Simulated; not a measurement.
Reactions of CH9FSi3, SMILES `C[SiH2][SiH2][SiH2]F`.

Calculated with an electronic-structure code (gas phase, PBE0-D4/def2-TZVP geometries, no zero-point term in ΔE). CCSD(T)/CBS adds triple-zeta CCSD(T) − MP2 to the extrapolated MP2 energy (def2 sets, frozen cores). This one scheme is used for every species. Functionals use def2-TZVPP. Each species was taken in one conformer, which may not be the lowest.

```json
{"reaction": "`C[SiH2][SiH2][SiH2]F` + H₂O → `O[SiH2][SiH2]F` + `C[SiH3]`", "PBE0-D4 (kcal/mol)": "-11.9", "HF/CBS(def2) (kcal/mol)": "-24.6", "r2SCAN-D4 (kcal/mol)": "-14.8", "B2PLYP (kcal/mol)": "-18.5"}
{"reaction": "`C[SiH2][SiH2][SiH2]F` + `FCS` → `C[SiH2]SCF` + `F[SiH2][SiH3]`", "PBE0-D4 (kcal/mol)": "-10.4", "HF/CBS(def2) (kcal/mol)": "-14.6", "r2SCAN-D4 (kcal/mol)": "-11.8", "B2PLYP (kcal/mol)": "-12.9"}
{"reaction": "`C[SiH2][SiH2][SiH2]F` + `[BH2][AlH][OH]` → `[BH2][AlH][O][SiH2]C` + `F[SiH2][SiH3]`", "PBE0-D4 (kcal/mol)": "-21.0", "HF/CBS(def2) (kcal/mol)": "-34.4", "r2SCAN-D4 (kcal/mol)": "-23.9", "B2PLYP (kcal/mol)": "-27.0"}
{"reaction": "`C[SiH2][SiH2][SiH2]F` + `N[SiH3]` → `C[SiH2]N[SiH3]` + `F[SiH2][SiH3]`", "PBE0-D4 (kcal/mol)": "-8.8", "HF/CBS(def2) (kcal/mol)": "-17.5", "r2SCAN-D4 (kcal/mol)": "-10.6", "B2PLYP (kcal/mol)": "-13.2"}
```

(1) Give the CCSD(T)/CBS values in the same order. (An estimate is asked.)

Largest T1 diagnostic: 0.012, for `C[SiH2][SiH2][SiH2]F`.

Answers

(1) The program gave: -15.4, -12.6, -25.2, -12.5 kcal/mol.

Wall-clock times of runs on species here (3 to 14 atoms): PBE0-D4/def2-TZVPP single point (11 runs), 0.2 to 3.9 s each on 2 to 4 threads, plus one NVIDIA H100 GPU for one of the runs; PBE0-D4/def2-TZVP vibrational analysis (7 runs), 0.8 s to 1.8 min each on 2 to 4 threads. They ran on various AMD EPYC, Arm Neoverse and Intel Xeon processors (where recorded). Some hosts and some GPUs were shared, so the times are rough. The program was a development build.
